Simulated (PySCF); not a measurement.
C4H16CuN4, charge +3, triplet, at a GFN2-xTB geometry of the parent state (such geometries of metal compounds can be far from the true shape) (a state made from the parent by changing its charge; the spin is typed, not shown lowest); PySCF with DF-B3LYP/6-31G.

The PySCF input:
```python
from pyscf import gto, scf, dft

mol = gto.Mole()
mol.atom = '''
    Cu    0.00000000   -0.00000000   -0.00000000
    C     0.50924227    2.82251707    0.31848481
    C     1.75678233    2.26313967   -0.34536581
    N     1.88318899    0.85075420    0.06750223
    N    -0.62703332    1.96844581   -0.08240354
    H     0.35017150    3.86557784    0.02853921
    H     0.60718824    2.78206317    1.40574021
    H     2.63982099    2.84488570   -0.06400837
    H     1.65693386    2.29932378   -1.43259865
    H     2.19234726    0.81236032    1.04071425
    H     2.60239690    0.39202038   -0.49142067
    H    -0.86614233    2.16405180   -1.05644653
    H    -1.44685370    2.20137426    0.47771289
    C    -1.75573471   -2.26714323   -0.32375933
    C    -0.51028989   -2.81851352    0.35064033
    N     0.62725138   -1.96927918   -0.05687932
    N    -1.88340706   -0.84992084    0.07178062
    H    -2.63966092   -2.84549740   -0.03822717
    H    -1.65248308   -2.31633277   -1.41016337
    H    -0.35033156   -3.86496613    0.07369633
    H    -0.61163902   -2.76505418    1.43702180
    H     0.86940547   -2.17652214   -1.02775847
    H     1.44530955   -2.19547320    0.50854851
    H    -2.19561041   -0.79988998    1.04349074
    H    -2.60085275   -0.39792144   -0.49484073
'''
mol.basis = '6-31g'
mol.charge = 3
mol.spin = 2
mol.verbose = 4
mol.build()

mf = dft.UKS(mol)
mf.xc = 'b3lyp'
mf = mf.density_fit(auxbasis='def2-universal-jkfit')
mf.kernel()
mf.analyze()
```

Problem. Write the output that PySCF gives for this input, abridged.

Solution. 
```
PySCF version 2.14.0

[INPUT] verbose = 4
[INPUT] num. atoms = 25
[INPUT] num. electrons = 94
[INPUT] charge = 3
[INPUT] spin (= nelec alpha-beta = 2S) = 2
[INPUT] symmetry False subgroup None
[INPUT] Mole.unit = angstrom
[INPUT] Symbol           X                Y                Z      unit          X                Y                Z       unit  Magmom
[...]
nuclear repulsion = 820.844254683458
number of shells = 83
number of NR pGTOs = 330
number of NR cGTOs = 131
basis = 6-31g
ecp = {}

******** <class 'pyscf.df.df_jk.DFUKS'> ********
method = DFUKS
initial guess = minao
damping factor = 0
level_shift factor = 0
DIIS = <class 'pyscf.scf.diis.CDIIS'>
diis_start_cycle = 1
diis_space = 8
diis_damp = 0
SCF conv_tol = 1e-09
SCF conv_tol_grad = None
SCF max_cycles = 50
direct_scf = False
number electrons alpha = 48  beta = 46
XC library pyscf.dft.libxc version 7.1.2
    S. Lehtola, C. Steigemann, M. J. T. Oliveira, and M. A. L. Marques,  SoftwareX 7, 1–5 (2018)
XC functionals = b3lyp
    P. J. Stephens, F. J. Devlin, C. F. Chabalowski, and M. J. Frisch,  J. Phys. Chem. 98, 11623 (1994)
radial grids:
    Treutler-Ahlrichs [JCP 102, 346 (1995); DOI:10.1063/1.469408] (M4) radial grids

becke partition: Becke, JCP 88, 2547 (1988); DOI:10.1063/1.454033
pruning grids: <function nwchem_prune>
grids dens level: 3
symmetrized grids: False
atomic radii adjust function: <function treutler_atomic_radii_adjust>
small_rho_cutoff = 0
Set gradient conv threshold to 3.16228e-05
tot grids = 289648
******** <class 'pyscf.df.df.DF'> ********
auxbasis = def2-universal-jkfit
init E= -2021.72169020923

cycle= 1 E= -2017.93475130037  delta_E= 3.79  |g|=  2.8  |ddm|= 3.69

cycle= 2 E= -2011.70810594383  delta_E= 6.23  |g|= 4.42  |ddm|= 5.97

cycle= 3 E= -2019.86173877866  delta_E= -8.15  |g|= 0.589  |ddm|= 5.03
cycle= 4 E= -2019.56053349563  delta_E= 0.301  |g|= 1.12  |ddm|= 1.56

cycle= 5 E= -2019.9411981427  delta_E= -0.381  |g|= 0.669  |ddm|= 0.572

cycle= 6 E= -2020.00663270457  delta_E= -0.0654  |g|= 0.507  |ddm|= 0.139

cycle= 7 E= -2020.09348734651  delta_E= -0.0869  |g|= 0.142  |ddm|= 0.347

cycle= 8 E= -2020.10071617748  delta_E= -0.00723  |g|= 0.0635  |ddm|= 0.0911

cycle= 9 E= -2020.10217561219  delta_E= -0.00146  |g|= 0.0118  |ddm|= 0.0656

cycle= 10 E= -2020.1022283149  delta_E= -5.27e-05  |g|= 0.00929  |ddm|= 0.029

cycle= 11 E= -2020.10228057044  delta_E= -5.23e-05  |g|= 0.00143  |ddm|= 0.0122

cycle= 12 E= -2020.10228153492  delta_E= -9.64e-07  |g|= 0.000724  |ddm|= 0.0024

cycle= 13 E= -2020.10228186725  delta_E= -3.32e-07  |g|= 0.000275  |ddm|= 0.00132

cycle= 14 E= -2020.10228197857  delta_E= -1.11e-07  |g|= 0.000102  |ddm|= 0.00085

cycle= 15 E= -2020.10228202526  delta_E= -4.67e-08  |g|= 7.96e-05  |ddm|= 0.000624

cycle= 16 E= -2020.10228205045  delta_E= -2.52e-08  |g|= 5.15e-05  |ddm|= 0.000431

cycle= 17 E= -2020.10228207574  delta_E= -2.53e-08  |g|= 3.47e-05  |ddm|= 0.000561

cycle= 18 E= -2020.10228209775  delta_E= -2.2e-08  |g|= 2.58e-05  |ddm|= 0.000779

cycle= 19 E= -2020.10228210369  delta_E= -5.94e-09  |g|= 1.14e-05  |ddm|= 0.00042

cycle= 20 E= -2020.10228210512  delta_E= -1.43e-09  |g|= 6.27e-06  |ddm|= 0.000242

cycle= 21 E= -2020.10228210523  delta_E= -1.12e-10  |g|= 8.65e-06  |ddm|= 7.48e-05

Extra cycle  E= -2020.10228210482  delta_E= 4.12e-10  |g|= 2.61e-05  |ddm|= 4.85e-05
converged SCF energy = -2020.10228210482  <S^2> = 2.0060945  2S+1 = 3.0040603
**** SCF Summaries ****
Total Energy =                       -2020.102282104817732
Nuclear Repulsion Energy =             820.844254683458075
One-electron Energy =                -4383.824271328380746
Two-electron Energy =                 1542.877734540105166
Two-electron Coulomb Energy =         1664.672573202411058
DFT Exchange-Correlation Energy =     -121.794838662305892
**** MO energy ****
                             alpha | beta                alpha | beta
[...]
To work with the spin densities directly, `use mulliken_meta_spin()` only printing them here.

[...]
spin_pop of  15 N 3s        0.00026
spin_pop of  15 N 2px       0.03006
spin_pop of  15 N 2py       0.18640
spin_pop of  15 N 2pz       0.00924
spin_pop of  15 N 3px       0.00047
spin_pop of  15 N 3py      -0.00047
spin_pop of  15 N 3pz      -0.00006
spin_pop of  16 N 1s       -0.00000
spin_pop of  16 N 2s        0.02878
spin_pop of  16 N 3s        0.00026
spin_pop of  16 N 2px       0.18000
spin_pop of  16 N 2py       0.03610
spin_pop of  16 N 2pz       0.00961
spin_pop of  16 N 3px       0.00063
spin_pop of  16 N 3py      -0.00062
spin_pop of  16 N 3pz      -0.00006
spin_pop of  17 H 1s        0.04518
spin_pop of  17 H 2s        0.00092
spin_pop of  18 H 1s        0.00355
spin_pop of  18 H 2s        0.00019
spin_pop of  19 H 1s        0.04517
spin_pop of  19 H 2s        0.00092
spin_pop of  20 H 1s        0.00355
spin_pop of  20 H 2s        0.00019
spin_pop of  21 H 1s       -0.00320
spin_pop of  21 H 2s        0.00008
spin_pop of  22 H 1s       -0.00265
spin_pop of  22 H 2s        0.00006
spin_pop of  23 H 1s       -0.00320
spin_pop of  23 H 2s        0.00008
spin_pop of  24 H 1s       -0.00265
spin_pop of  24 H 2s        0.00006
 ** Mulliken Spin Density (per atom)  **
spin density of  0 Cu =      0.61305
spin density of  1 C =      0.04790
spin density of  2 C =      0.04790
spin density of  3 N =      0.25473
spin density of  4 N =      0.25472
spin density of  5 H =      0.04611
spin density of  6 H =      0.00374
spin density of  7 H =      0.04611
spin density of  8 H =      0.00374
spin density of  9 H =     -0.00311
spin density of  10 H =     -0.00259
spin density of  11 H =     -0.00311
spin density of  12 H =     -0.00259
spin density of  13 C =      0.04789
spin density of  14 C =      0.04788
spin density of  15 N =      0.25469
spin density of  16 N =      0.25470
spin density of  17 H =      0.04610
spin density of  18 H =      0.00374
spin density of  19 H =      0.04610
spin density of  20 H =      0.00374
spin density of  21 H =     -0.00311
spin density of  22 H =     -0.00259
spin density of  23 H =     -0.00311
spin density of  24 H =     -0.00259
 ** Mulliken pop alpha/beta on meta-lowdin orthogonal AOs **
 ** Mulliken pop       alpha | beta **
In total            48.00000 | 46.00000
 ** Mulliken atomic charges   ( Nelec_alpha | Nelec_beta ) **
charge of  0Cu =      1.09885  (    14.25710     13.64405 )
charge of  1C =     -0.09977  (     3.07383      3.02594 )
charge of  2C =     -0.09977  (     3.07383      3.02594 )
charge of  3N =     -0.39367  (     3.82420      3.56947 )
charge of  4N =     -0.39368  (     3.82420      3.56948 )
charge of  5H =      0.22207  (     0.41202      0.36591 )
charge of  6H =      0.17148  (     0.41613      0.41239 )
charge of  7H =      0.22207  (     0.41202      0.36591 )
charge of  8H =      0.17148  (     0.41613      0.41239 )
charge of  9H =      0.28275  (     0.35707      0.36018 )
charge of  10H =      0.29246  (     0.35248      0.35507 )
charge of  11H =      0.28275  (     0.35707      0.36018 )
charge of  12H =      0.29245  (     0.35248      0.35507 )
charge of  13C =     -0.09978  (     3.07384      3.02595 )
charge of  14C =     -0.09978  (     3.07383      3.02595 )
charge of  15N =     -0.39371  (     3.82420      3.56951 )
charge of  16N =     -0.39370  (     3.82420      3.56950 )
charge of  17H =      0.22206  (     0.41202      0.36592 )
charge of  18H =      0.17148  (     0.41613      0.41239 )
charge of  19H =      0.22206  (     0.41202      0.36592 )
charge of  20H =      0.17148  (     0.41613      0.41239 )
charge of  21H =      0.28275  (     0.35707      0.36018 )
charge of  22H =      0.29246  (     0.35248      0.35507 )
charge of  23H =      0.28275  (     0.35707      0.36018 )
charge of  24H =      0.29246  (     0.35248      0.35507 )

WARN: System has nonzero charge 3; the dipole moment is origin-dependent.
Location of origin: [0. 0. 0.]

Dipole moment(X, Y, Z, Debye):  0.00050,  0.00112,  0.00000
```
